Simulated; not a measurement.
Neutral meitnerium, configuration [Rn] 5f14 6d7 7s2 (a chosen configuration; the ground configuration is not known).

Method: scalar-relativistic Kohn-Sham, BP86, spin-polarised, spherical densities, finite nucleus; open shells are filled with parallel spins first (spin-orbit coupling, left out, can overturn this in heavy ions); Fermi nuclear charge, rms radius 6.02 fm (estimated from 0.836 A^(1/3) + 0.57 fm); computed with a radial shooting solver on a logarithmic mesh with Libxc functionals.

Energy parts (eV):
| part | energy |
|---|---|
| total | -1186226.74 |
| kinetic | 1534249.10 |
| electron-nucleus | -3129306.41 |
| Hartree | 426553.86 |
| exchange-correlation | -17723.30 |

Orbitals (lengths in bohr, moments of r in powers of bohr):
orbital  occ.  eigenvalue (eV)      <r^2>
1s up       1        -178485.7  0.0001548
1s down     1        -178485.7  0.0001548
2s up       1        -35846.06   0.002259
2s down     1        -35845.98   0.002259
2p up       3        -27457.16   0.002285
2p down     3        -27457.08   0.002285
3s up       1        -9528.251    0.01464
3s down     1        -9528.220    0.01464
3p up       3        -7280.306    0.01721
3p down     3        -7280.275    0.01721
3d up       5        -5832.606    0.01464
3d down     5        -5832.549    0.01464
4s up       1        -2673.418    0.06555
4s down     1        -2673.350    0.06555
4p up       3        -1945.104    0.08170
4p down     3        -1945.044    0.08170
4d up       5        -1393.784    0.08812
4d down     5        -1393.712    0.08812
4f up       7        -870.1820    0.08039
4f down     7        -870.1131    0.08038
5s up       1        -669.2020     0.2560
5s down     1        -669.0380     0.2560
5p up       3        -429.0479     0.3404
5p down     3        -428.9043     0.3404
5d up       5        -231.3272     0.4427
5d down     5        -231.1866     0.4424
5f up       7         -50.1655     0.7072
5f down     7         -49.8586     0.7014
6s up       1        -112.3781      1.116
6s down     1        -111.7236      1.109
6p up       3         -51.2572      1.786
6p down     3         -50.0217      1.771
6d up       5          -6.6708      4.566
6d down     2          -5.1636      4.870
7s up       1          -8.7267      7.988
7s down     1          -7.5895      8.527

The highest occupied level is 6d down at -5.164 eV. Spin moment in Bohr magnetons: 3. The spin density at the nucleus is 6.34 e/bohr^3 (1s -0.25, 2s -6.15, 3s 2.33, 4s 3.94, 5s 0.07, 6s -90.46, 7s 96.87). The density falls to 0.001 e/bohr^3 at r = 4.53 bohr. Summed over all electrons, <r^2> = 81.74 bohr^2, which gives a Langevin (diamagnetic) susceptibility term of -64.7 x 10^-6 cm^3/mol.

Timing: the run behind this took 0.37 s of wall time on one thread (processor not recorded).
